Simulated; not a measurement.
Results of a calculation; reference values are marked as such.
Species: the americium ion Am51+. Configuration: [Kr] 4d8. Code: a radial shooting solver on a logarithmic mesh with Libxc functionals. Model: scalar-relativistic Kohn-Sham, SCAN, spin-polarised, spherical densities, finite nucleus; open shells are filled with parallel spins first (spin-orbit coupling, left out, can overturn this in heavy ions); meta-GGA in the generalised Kohn-Sham scheme; Fermi nuclear charge, rms radius 5.9048 fm.

Unscreened Slater integrals over Kohn-Sham orbitals (cm^-1). They are taken over the spin-up orbitals.

| integral | value |
|---|---|
| F0(4d,4d) | 655150 |
| F2(4d,4d) | 333260 |
| F4(4d,4d) | 227260 |
| F0(4d,4p) | 653470 |
| F2(4d,4p) | 333820 |
| G1(4d,4p) | 414410 |
| G3(4d,4p) | 265910 |
| F0(4d,4s) | 670840 |
| G2(4d,4s) | 334250 |
| F0(4p,4p) | 653800 |
| F2(4p,4p) | 339450 |
| F0(4p,4s) | 670650 |
| G1(4p,4s) | 447950 |
| F0(4s,4s) | 689780 |

Derived for the open shells (J is the average intra-shell exchange parameter used in DFT+U). 4d: Racah B = F2/49 - 5 F4/441 = 4225 cm^-1, C = 35 F4/441 = 18040 cm^-1, C/B = 4.27, F4/F2 = 0.682, J = (F2 + F4)/14 = 40040 cm^-1.

Timing: the run behind this took 0.17 s of wall time on one thread (processor not recorded).
